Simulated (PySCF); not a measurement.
The aim was a calculation of BeCl$_{2}$ (SMILES [Cl][Be][Cl]), singlet, geometry from GFN2-xTB (such geometries of metal compounds can be far from the true shape) with CASSCF(2,4)/6-31G run with PySCF.

Here is a job for PySCF.
```python
from pyscf import gto, scf, mcscf
import numpy

mol = gto.M(
    atom='''
Be    0.000000    0.000000    0.000000
Cl    0.000000    0.000000    1.762967
Cl   -0.000000   -0.000000   -1.762967
''',
    basis='6-31g',
    charge=0,
    spin=0,
    verbose=3,
)

mf = scf.RHF(mol)
mf.kernel()
mc = mcscf.CASSCF(mf, 36, 2)
mc.fix_spin_(ss=0.0)
mc.kernel()
occ = numpy.linalg.eigvalsh(mc.fcisolver.make_rdm1(mc.ci, mc.ncas, mc.nelecas))[::-1]
ss = mc.fcisolver.spin_square(mc.ci, mc.ncas, mc.nelecas)[0]
print('natural occupations', occ.round(4), ' <S^2>', round(ss, 4))
```

What the program printed (banner, timings and long lists left out):

```
converged SCF energy = -933.715550746152
Traceback (most recent call last):
  File "input.py", line 20, in <module>
  File "site-packages/pyscf/mcscf/mc1step.py", line 870, in kernel
  File "site-packages/pyscf/mcscf/casci.py", line 878, in check_sanity
AssertionError
```

**Question.** Find the mistake and give the fix.

**Answer.** The active space reaches past the basis. The run stops with an error: `AssertionError`. Mend: 4 orbitals.
```diff
 mf.kernel()
-mc = mcscf.CASSCF(mf, 36, 2)
+mc = mcscf.CASSCF(mf, 4, 2)
 mc.fix_spin_(ss=0.0)
```
The mended run converges to -933.72350 Eh.
